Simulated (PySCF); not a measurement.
## Relativistic effects on the NMR shieldings of `[CH3][Sn]([CH3])([CH3])[I]`, C3H9ISn

Geometry (Å), atoms numbered from 1 in this order:
```xyz
14

C     0.079    2.033   -0.399
Sn    0.045    0.028    0.369
C     1.696   -1.157   -0.324
C    -1.851   -0.936    0.085
I     0.369    0.267    3.065
H    -0.039    2.018   -1.493
H    -0.739    2.616    0.046
H     1.036    2.508   -0.145
H     2.642   -0.676   -0.041
H     1.649   -2.155    0.132
H     1.651   -1.256   -1.419
H    -2.643   -0.335    0.552
H    -2.061   -1.037   -0.990
H    -1.836   -1.933    0.547
```

Method: GIAO shieldings at PBE0/pcJ-1 (dyall-v2z on I, dyall-v2z on Sn), isolated molecule, finite nuclei, PBE0-D3(BJ)/def2-SVP geometry; PySCF integrals, density fitting.

Equivalent atoms are averaged.

Isotropic shieldings, Schrödinger Hamiltonian:
```
                          atoms  σ (ppm)
                             I5     4994
                            Sn2     2449
                       C1/C3/C4    189.2
H6/H7/H8/H9/H10/H11/H12/H13/H14    31.14
```

(1) Give the shieldings of the two-component calculation and the changes.

(2) How much does spin–orbit coupling lower the total energy, and what happens to the HOMO–LUMO gap?

## Answers

(1) 
| atoms | place against the nearest atom past Zn | scalar change | spin change | σ, full (ppm) |
| --- | --- | --- | --- | --- |
| I5 | itself | -13 | +1207 | 6187 |
| Sn2 | itself | -76 | +1021 | 3394 |
| C1/C3/C4 | bonded | -5.9 | +3.8 | 187.1 |
| H6/H7/H8/H9/H10/H11/H12/H13/H14 | 2 bonds away | -0.22 | -0.34 | 30.57 |

Scalar change: spin-free X2C less non-relativistic. Spin change: spin–orbit X2C less spin-free X2C; at a heavy nucleus it also holds the spin-dependent field terms, which shield all compounds of the element alike (a few ppm at F already). Among H and C the largest spin change is at C1/C3/C4 (bonded): shielded by 3.8 ppm, so its chemical shift falls against a spin-free estimate.

(2) With screened-nuclear spin–orbit coupling the energy falls by 56.4 eV, nearly all of it in the cores of the heavy atoms; the gap goes from 6.59 to 6.31 eV.

Cost: 3 timed runs behind this (inputs of 14 atoms) took 2 to 13 min of wall time each, on one thread of AMD EPYC 9R45 or Arm Neoverse V1. The hosts were shared with other jobs.
